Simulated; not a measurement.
The same carbene extrusion along the group B, Al, Ga, In.

Computed with an electronic-structure code on PBE0-D4/def2-TZVP structures; ΔE is electronic, products minus reactants. CCSD(T)/CBS is the MP2 limit (def2-TZVPP, def2-QZVPP) plus CCSD(T) − MP2 in def2-TZVPP, frozen cores. This one scheme is used for every species. DFT in def2-TZVPP. Triplets are unrestricted, without spin–orbit coupling. Elements past krypton have def2 core potentials. For Ga, In outer-core shells are correlated without core-valence functions, which leaves a few kJ/mol of doubt a bond. Scalar relativity is left out up to krypton. Each species was taken in one conformer, which may not be the lowest.

```json
{"reaction": "`C=CCB(F)F` → `C=CB(F)F` + `[CH2]` (triplet)", "CCSD(T)/CBS(def2) (kJ/mol)": "?"}
{"reaction": "`C=C[CH2][Al]([F])[F]` → `C=[CH][Al]([F])[F]` + `[CH2]` (triplet)", "CCSD(T)/CBS(def2) (kJ/mol)": "434"}
{"reaction": "`C=C[CH2][Ga]([F])[F]` → `C=[CH][Ga]([F])[F]` + `[CH2]` (triplet)", "CCSD(T)/CBS(def2) (kJ/mol)": "439"}
{"reaction": "`C=C[CH2][In]([F])[F]` → `C=[CH][In]([F])[F]` + `[CH2]` (triplet)", "CCSD(T)/CBS(def2) (kJ/mol)": "445"}
```

(1) Fill in the missing values. (Best estimate.)

Largest T1 diagnostic: 0.016, for `C=[CH][In]([F])[F]`.

## Answers

(1) The program gave: `C=CCB(F)F` → `C=CB(F)F` + `[CH2]` (triplet): +429.8 kJ/mol.

Wall-clock times of runs on species here (3 to 11 atoms): PBE0-D4/def2-TZVPP single point (9 runs), 0.5 to 3.7 s each; PBE0-D4/def2-TZVP vibrational analysis (9 runs), 1.9 s to 3.4 min each. They ran on 2 to 4 threads of various AMD EPYC, Arm Neoverse and Intel Xeon processors (where recorded). Some hosts were shared, so the times are rough. The program was a development build.
